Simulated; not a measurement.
All-electron atom: Ac17+ in [Kr] 4d10 4f14 5s2 5p5 5d4 5f1 (not the ground configuration).

Calculated with a radial shooting solver on a logarithmic mesh with Libxc functionals: Dirac Kohn-Sham, LDA (Slater exchange, Perdew-Wang correlation), spin-unpolarised, spherical densities, finite nucleus; open shells are shared between the two j in proportion to 2j + 1; Fermi nuclear charge, rms radius 5.6697 fm.

Energy parts (eV):
part                       energy
total                  -698158.69
kinetic                 839959.36
electron-nucleus      -1764239.83
Hartree                 237655.25
exchange-correlation    -11533.47

Orbitals (lengths in bohr, moments of r in powers of bohr):
1s1/2: occ. 2; eigenvalue (eV) -107028.2; <r^4> 2.342e-07
2s1/2: occ. 2; eigenvalue (eV) -20023.38; <r^4> 0.00003228
2p1/2: occ. 2; eigenvalue (eV) -19321.96; <r^4> 0.00001860
2p3/2: occ. 4; eigenvalue (eV) -16075.01; <r^4> 0.00003334
3s1/2: occ. 2; eigenvalue (eV) -5245.238; <r^4> 0.001151
3p1/2: occ. 2; eigenvalue (eV) -4922.358; <r^4> 0.0009795
3p3/2: occ. 4; eigenvalue (eV) -4180.417; <r^4> 0.001500
3d3/2: occ. 4; eigenvalue (eV) -3655.053; <r^4> 0.0009575
3d5/2: occ. 6; eigenvalue (eV) -3501.686; <r^4> 0.001084
4s1/2: occ. 2; eigenvalue (eV) -1551.144; <r^4> 0.02367
4p1/2: occ. 2; eigenvalue (eV) -1406.360; <r^4> 0.02422
4p3/2: occ. 4; eigenvalue (eV) -1215.002; <r^4> 0.03577
4d3/2: occ. 4; eigenvalue (eV) -980.2660; <r^4> 0.03805
4d5/2: occ. 6; eigenvalue (eV) -944.5894; <r^4> 0.04241
4f5/2: occ. 6; eigenvalue (eV) -636.3509; <r^4> 0.04650
4f7/2: occ. 8; eigenvalue (eV) -627.2574; <r^4> 0.04895
5s1/2: occ. 2; eigenvalue (eV) -575.4100; <r^4> 0.3910
5p1/2: occ. 1.66667; eigenvalue (eV) -518.3653; <r^4> 0.4557
5p3/2: occ. 3.33333; eigenvalue (eV) -469.4989; <r^4> 0.6367
5d3/2: occ. 1.6; eigenvalue (eV) -381.6967; <r^4> 0.9004
5d5/2: occ. 2.4; eigenvalue (eV) -373.3987; <r^4> 0.9795
5f5/2: occ. 0.428571; eigenvalue (eV) -271.3115; <r^4> 1.857
5f7/2: occ. 0.571429; eigenvalue (eV) -269.5743; <r^4> 1.913

The highest occupied level is 5f7/2 at -269.57 eV. Summed over all electrons, <r^2> = 14.25 bohr^2, which gives a Langevin (diamagnetic) susceptibility term of -11.3 x 10^-6 cm^3/mol.

Run on one thread of a shared host, so times are rough (Arm Neoverse V2): 0.16 s of CPU time, 0.16 s wall, 15 iterations on 2189 mesh points.
